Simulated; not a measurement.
All-electron atom: At III in [Xe] 4f14 5d9 6s2 6p4 (not the ground configuration). Calculated with a radial shooting solver on a logarithmic mesh with Libxc functionals: scalar-relativistic Kohn-Sham, PBE, spin-polarised, spherical densities, finite nucleus; open shells are filled with parallel spins first (spin-orbit coupling, left out, can overturn this in heavy ions); Fermi nuclear charge, rms radius 5.5391 fm.

X-ray form factor f0, the Fourier transform of the density (f0(0) = 83):

sin(theta)/lambda (1/angstrom),f0 (electrons)
0.05,81.984
0.1,79.234
0.15,75.449
0.2,71.326
0.25,67.304
0.3,63.556
0.4,56.885
0.5,51.086
0.6,46.037
0.8,37.951
1,31.797
1.25,25.758
1.5,21.201
2,15.842

Timing: the run behind this took 0.39 s of wall time on one thread (processor not recorded).
